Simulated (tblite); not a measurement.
H4Al2F2O4, singlet, geometry from GFN2-xTB (such geometries of metal compounds can be far from the true shape); IPEA1-xTB run with tblite 0.6.0.

tblite was given this input:
```
$ tblite run mol.xyz --method ipea1 --charge 0 --spin 0 --json tblite.json --no-restart

# file mol.xyz
12

Al     1.35802016     0.01634405    -0.02034823
Al    -1.35802016    -0.01634405     0.02034823
F     -0.01434739     1.19837546     0.00502590
O      2.07830970     0.01884421     1.43971609
H      2.36678436     0.01854016     2.33571943
O      2.09992097     0.03132440    -1.47436273
H      2.17978210     0.03621964    -2.41360397
F      0.01434739    -1.19837546    -0.00502590
O     -2.09992097    -0.03132440     1.47436273
H     -2.17978210    -0.03621964     2.41360397
O     -2.07830970    -0.01884421    -1.43971609
H     -2.36678436    -0.01854016    -2.33571943
```

Q: Predict the main parts of the log of this tblite run.

A: 
```
xTB calculator
 | screened Coulomb repulsion
 | Coulomb electrostatics
 |  * isotropic Klopman-Ohno-Mataga-Nishimoto electrostatics
 |  * onsite third-order electrostatics
 | DFT-D3(BJ) dispersion correction

halogen bonding energy    0.0000000000000E+00 Eh
repulsion energy          1.8899768414382E-01 Eh
dispersion energy        -3.8353424329393E-03 Eh
number of electrons       4.8000000000000E+01 e
integral cutoff           4.0000000000000E+01 bohr

------------------------------------------------------------
  cycle        total energy    energy error   density error
------------------------------------------------------------
      1     -34.36031627425  -3.4545479E+01   6.5155989E-01
      2     -35.01977098068  -6.5945471E-01   3.1422121E-01
      3     -35.02137493077  -1.6039501E-03   1.6220231E-01
      4     -35.04224521253  -2.0870282E-02   3.4891420E-02
      5     -35.04924653730  -7.0013248E-03   1.5343207E-02
      6     -35.05104776711  -1.8012298E-03   5.0856638E-03
      7     -35.05125628189  -2.0851478E-04   1.6897435E-04
      8     -35.05125628059   1.3032064E-09   2.2338831E-05
      9     -35.05125628222  -1.6260273E-09   8.6335211E-06
------------------------------------------------------------

electronic energy        -3.5236418623926E+01 Eh
total energy             -3.5051256282216E+01 Eh

Post processing:
 | Mayer-Wiberg bond orders

[Info] JSON dump of results written to 'tblite.json'
```
